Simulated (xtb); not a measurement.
The aim was a calculation of nitrogen atom (N), quartet with GFN2-xTB with ALPB(water) (xtb).

Input for xtb:
```
$ xtb mol.xyz --gfn 2 --chrg 0 --uhf 3 --alpb water --json

# file mol.xyz
2

N     0.00000000    0.00000000    0.00000000
N     0.00000000    0.00000000    0.00000000
```

Output, abridged:

```
   ID    Z sym.   atoms
    1    7 N      1, 2

           -------------------------------------------------
          |                Calculation Setup                |
           -------------------------------------------------

########################################################################
[ERROR] Program stopped due to fatal error
-3- Some atoms in the start geometry are *very* close
-2- XTB REFUSES TO CONTINUE WITH THIS CALCULATION!
-1- Found *very* short distance of  0.000E+00 for N1-N2
########################################################################
```

Question: Diagnose this run.

Answer: The line of atom 1 was pasted twice. The program stops before any SCF cycle: `-1- Found *very* short distance of  0.000E+00 for N1-N2`. Mend: delete the second copy.
```diff
 # file mol.xyz
-2
+1
-N     0.00000000    0.00000000    0.00000000
```
The mended run converges to -2.61349 Eh.
